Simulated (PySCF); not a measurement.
Molecule: SMILES [N]([SiH3])([GeH3])C1CC1, C$_{3}$H$_{11}$GeNSi.

Numbering as in the mapped SMILES `[SiH3:1][N:2]([GeH3:3])[CH:4]1[CH2:5][CH2:6]1`. Hydrogens are named by the atom that carries them. Ha(C5), Ha(C6) are cis to N2 on the ring; Hb(C5), Hb(C6) are trans to N2 on the ring.

Geometry PBE0-D3(BJ)/def2-SVP throughout; GIAO in PySCF, gas phase, one conformer, non-relativistic; equivalent atoms averaged; basis pcSseg-1.

Task: How do the absolute shieldings σ depend on the functional? (a selection of nuclei; ppm; last column core-seconds on shared hosts with different chips, so compare them loosely)

Result: 
| functional | kind | Si1 | Ge3 | C4 | C5/C6 | H(Ge3) | H(Si1) | H(C4) | Ha(C5)/Ha(C6) | Hb(C5)/Hb(C6) | core-s |
| --- | --- | --- | --- | --- | --- | --- | --- | --- | --- | --- | --- |
| HF | Hartree–Fock | 442.7 | 1624.7 | 168.2 | 184.1 | 27.44 | 27.56 | 29.89 | 31.14 | 31.26 | 14 |
| LDA | LDA | 370.2 | 1369.2 | 145.6 | 168.0 | 25.69 | 25.83 | 28.39 | 30.17 | 30.27 | 31 |
| PBE | GGA | 388.4 | 1405.7 | 146.3 | 167.9 | 26.36 | 26.43 | 28.83 | 30.57 | 30.65 | 37 |
| BLYP | GGA | 382.0 | 1391.1 | 141.5 | 163.5 | 26.59 | 26.74 | 29.03 | 30.75 | 30.83 | 37 |
| BP86 | GGA | 386.9 | 1398.7 | 145.9 | 167.4 | 26.38 | 26.52 | 28.89 | 30.62 | 30.72 | 37 |
| OPBE | GGA | 409.7 | 1424.5 | 152.7 | 173.2 | 26.53 | 26.55 | 28.87 | 30.55 | 30.68 | 38 |
| KT2 | GGA | 412.5 | 1466.2 | 149.8 | 171.6 | 26.38 | 26.45 | 28.74 | 30.59 | 30.65 | 38 |
| KT3 | GGA | 418.9 | 1464.9 | 149.8 | 171.0 | 26.77 | 26.81 | 28.95 | 30.72 | 30.79 | 35 |
| B97-D | GGA | 401.4 | 1407.5 | 146.7 | 167.6 | 26.63 | 26.85 | 29.07 | 30.78 | 30.87 | 34 |
| B3LYP | global hybrid | 392.7 | 1437.6 | 147.6 | 168.3 | 26.74 | 26.88 | 29.18 | 30.78 | 30.88 | 23 |
| PBE0 | global hybrid | 401.9 | 1463.9 | 153.4 | 173.4 | 26.60 | 26.68 | 29.06 | 30.65 | 30.76 | 41 |
| mPW1PW91 | global hybrid | 400.3 | 1457.2 | 152.6 | 172.5 | 26.66 | 26.78 | 29.12 | 30.70 | 30.81 | 23 |
| WP04 | global hybrid | 392.5 | 1420.6 | 139.6 | 160.6 | 27.48 | 27.72 | 29.42 | 30.92 | 31.06 | 26 |
| B97-2 | global hybrid | 407.8 | 1457.8 | 153.0 | 172.8 | 26.75 | 26.89 | 29.17 | 30.76 | 30.87 | 25 |
| BHandHLYP | global hybrid | 410.0 | 1509.1 | 155.7 | 174.5 | 26.98 | 27.13 | 29.41 | 30.87 | 30.97 | 26 |
| CAM-B3LYP | range-separated hybrid | 396.2 | 1454.2 | 152.2 | 172.0 | 26.72 | 26.86 | 29.21 | 30.72 | 30.82 | 60 |
| wB97X-D | range-separated hybrid | 401.8 | 1463.2 | 154.1 | 173.6 | 26.77 | 26.88 | 29.24 | 30.76 | 30.87 | 34 |
| LC-wPBE | range-separated hybrid | 404.7 | 1465.6 | 159.4 | 177.8 | 26.79 | 26.90 | 29.27 | 30.66 | 30.79 | 41 |

Task: Which nucleus among those listed moves most, in ppm?

Result: Ge3 (germanium bonded to N, 3 H): from 1369.2 ppm with LDA to 1624.7 ppm with HF. The smallest spread is 0.97 ppm, at Ha(C5)/Ha(C6). Proton shifts span only some 12 ppm, so a few tenths of a ppm matter as much there as several ppm in carbon.

Relativistic effects, spin–orbit coupling among them, are left out; they matter for Ge and for the light atoms bonded to it.
